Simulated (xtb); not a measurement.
CCl2F, charge +1, singlet, geometry from GFN2-xTB (a state made from the parent by changing its charge), atoms displaced at random by about 0.06 Å a coordinate; GFN2-xTB (xtb).

This input is right and runs as meant.

Input for xtb:
```
$ xtb mol.xyz --gfn 2 --chrg 1 --uhf 0 --ohess --json

# file mol.xyz
4

F     -0.09475512     1.51708464     0.04318545
C      0.15162501     0.32483974    -0.06064877
Cl     1.48191444    -0.50087462    -0.03384109
Cl    -1.49904561    -0.51920120     0.01641437
```

It converges to -15.41291 Eh.

Edit:
```diff
-$ xtb mol.xyz --gfn 2 --chrg 1 --uhf 0 --ohess --json
+$ xtb mol.xyz --gfn 3 --chrg 1 --uhf 0 --ohess --json
```

Q: Predict the outcome of the edited job.

A: --gfn 3 names no method. The program accepts it and gives the same energy as the correct input, -15.41291 Eh, so here the slip does no harm.

Edit:
```diff
-$ xtb mol.xyz --gfn 2 --chrg 1 --uhf 0 --ohess --json
+$ xtb mol.xyz --gfn 2 --chrg 1 --uhf 0 --ohess --optimise --json
```

Q: What happens when this is run?

A: An option is misspelt. The program ignores the option; the run is otherwise unchanged.

Edit:
```diff
-$ xtb mol.xyz --gfn 2 --chrg 1 --uhf 0 --ohess --json
+$ xtb mol.xyz --gfn 2 --chrg 1 --uhf 0 --hess --json
```

Q: Predict the outcome of the edited job.

A: --hess was run on a geometry that wasn't optimised. The run ends without an error, but with the wrong result: -15.38989 Eh against -15.41291 Eh for the correct input (14.45 kcal/mol). Signs: gap 2.31 eV in place of 3.00 eV; gradient norm 0.134 Eh/bohr in place of 0.001 Eh/bohr.
